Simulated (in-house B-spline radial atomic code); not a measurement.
Radial electron density of the uranium ion U²⁹⁺, [Kr] 4d10 4f14 5s2 5p1. Computed with a radial B-spline atomic code at the basis-set limit: Dirac-Hartree-Fock, average of configuration, Fermi nucleus of rms radius 5.8571 fm.

Columns: r (bohr), 4πr²n(r) (electrons per bohr), bar.

```
0.000323    4.651 #
0.000394    6.242 ##
 0.00048    8.314 ##
0.000585    11.01 ###
0.000713    14.51 ####
0.000869    18.98 #####
 0.00106    24.68 ######
 0.00129    31.73 ########
 0.00157    40.39 ##########
 0.00192    51.09 #############
 0.00234    63.46 ################
 0.00285    77.44 ###################
 0.00348    92.77 #######################
 0.00424    108.2 ###########################
 0.00517    122.6 ###############################
  0.0063    134.1 ##################################
 0.00768    141.1 ###################################
 0.00936    142.3 ####################################
  0.0114      138 ##################################
  0.0139    130.5 #################################
  0.0169    124.9 ###############################
  0.0207    126.6 ################################
  0.0252    138.6 ###################################
  0.0307    157.9 #######################################
  0.0374    174.1 ############################################
  0.0456      176 ############################################
  0.0556    161.3 ########################################
  0.0678    144.3 ####################################
  0.0826    144.5 ####################################
   0.101    162.5 #########################################
   0.123    170.9 ###########################################
    0.15    148.6 #####################################
   0.182    115.2 #############################
   0.222    105.1 ##########################
   0.271    117.6 #############################
    0.33    114.7 #############################
   0.403    82.39 #####################
   0.491    44.96 ###########
   0.599    20.89 #####
    0.73    8.805 ##
   0.889    2.833 #
    1.08   0.5606 
    1.32  0.05204 
    1.61 0.002088 
    1.96 3.079e-05 
    2.39 1.304e-07
```

On this grid the curve has 4 maxima, near 0.00936, 0.0456, 0.123, 0.271 bohr.

The 5s1/2 radial function P(r) = rR(r), positive near the nucleus, with its small component Q(r) (sign convention: Q ≈ (P' + κP/r)/2c):

```
r (bohr)         P           Q
0.000217   0.05503    -0.01831
0.000323   0.07393    -0.02653
 0.00048    0.0981    -0.03675
0.000713    0.1286    -0.04959
 0.00106    0.1661    -0.06567
 0.00157    0.2096    -0.08512
 0.00234    0.2566     -0.1082
 0.00348    0.2977     -0.1329
 0.00517    0.3158     -0.1554
 0.00768    0.2826     -0.1683
  0.0114    0.1632     -0.1601
  0.0169  -0.06028     -0.1186
  0.0252   -0.3394    -0.03932
  0.0374    -0.474     0.05161
  0.0556   -0.1966     0.09656
  0.0826    0.4363     0.04617
   0.123    0.6094     -0.0482
   0.182   -0.3165    -0.05405
   0.271   -0.9289     0.02487
   0.403    0.4069     0.03857
   0.599      1.58   -0.008084
   0.889     0.835    -0.01493
    1.32    0.1024   -0.002397
    1.96  0.001838  -4.859e-05
```

Timing: a run of the calculation behind this took 0.68 s (wall time) on one thread (processor not recorded).
